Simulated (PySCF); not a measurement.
## Po (polonium, neutral) across methods

[Xe] 4f14 5d10 6s1 6p4 7s1, high-spin 5P determinant (an excited configuration). Computed with PySCF 2.14 in aug-cc-pVQZ-PP with ECP60MDF (7s7p5d3f2g, 92 functions), with scalar relativity through the core potential. The B2PLYP total includes its PT2 part (frozen core); its orbital energies are those of the SCF part.

```
method  E (hartree)  mean ε 6p α (eV)  mean ε 6p β (eV)  mean ε 7s α (eV)  Σ⟨r²⟩ (bohr²)   ⟨S²⟩
  PW91    -237.2958            -9.733            -7.858            -2.174          94.31  6.004
   PBE    -237.2082            -9.693            -7.808            -2.142          94.58  6.004
  TPSS    -237.1088            -9.818            -7.836            -2.063          95.12  6.005
r2SCAN    -237.2962           -10.308            -7.960            -2.189          95.77  6.010
B2PLYP    -236.8666           -11.973            -9.067            -2.758          96.42  6.007
  PBE0    -237.1929           -10.965            -8.549            -2.543          95.06  6.005
   UHF   -236.16031           -14.114            -9.572            -3.377          98.30  6.017
  BLYP    -237.1500            -9.391            -7.833            -1.963          95.07  6.003
   LDA    -236.8704            -9.789            -8.017            -2.283          94.04  6.002
```

Energies and moments cover only the electrons outside the core potential. Spin-orbit coupling is strong in this species (close to jj coupling), so the high-spin LS determinant is a model state, not a physical level. The outer electron is Rydberg-like, and this basis confines it to a smaller radius and binds it less than a complete one would.
